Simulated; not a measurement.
Results of a calculation; reference values are marked as such.
Rn IV, configuration [Hg] 6p3. Code: a radial shooting solver on a logarithmic mesh with Libxc functionals. Model: scalar-relativistic Kohn-Sham, r2SCAN, spin-polarised, spherical densities, finite nucleus; open shells are filled with parallel spins first (spin-orbit coupling, left out, can overturn this in heavy ions); meta-GGA in the generalised Kohn-Sham scheme; Fermi nuclear charge, rms radius 5.6915 fm.

Unscreened Slater integrals over Kohn-Sham orbitals (eV). They are taken over the spin-up orbitals. Empty in this configuration: 7s.

integral     value
F0(6p,6p)   11.394
F2(6p,6p)   6.3016
F0(6p,6s)   12.309
G1(6p,6s)   7.8707
F0(6p,5d)   13.811
F2(6p,5d)   4.6496
G1(6p,5d)   1.6075
G3(6p,5d)   1.4586
F0(6p,5p)   14.180
F2(6p,5p)   3.8040
G0(6p,5p)  0.66983
G2(6p,5p)  0.91735
F0(6p,7s)   7.7312
G1(6p,7s)  0.93014
F0(6s,6s)   13.629
F0(6s,5d)   16.041
G2(6s,5d)   3.0497
F0(6s,5p)   16.607
G1(6s,5p)   1.3713
F0(6s,7s)   7.9874
G0(6s,7s)  0.49500
F0(5d,5d)   22.831
F2(5d,5d)   12.046
F4(5d,5d)   8.1260
F0(5d,5p)   24.996
F2(5d,5p)   12.896
G1(5d,5p)   15.923
G3(5d,5p)   9.9808
F0(5d,7s)   8.5197
G2(5d,7s)  0.50452
F0(5p,5p)   28.062
F2(5p,5p)   15.171
F0(5p,7s)   8.6629
G1(5p,7s)  0.30017
F0(7s,7s)   6.4636

Derived for the open shells (J is the average intra-shell exchange parameter used in DFT+U). 6p: J = F2/5 = 1.260 eV.

The calculation behind this took 0.29 s of wall time on one thread (processor not recorded).
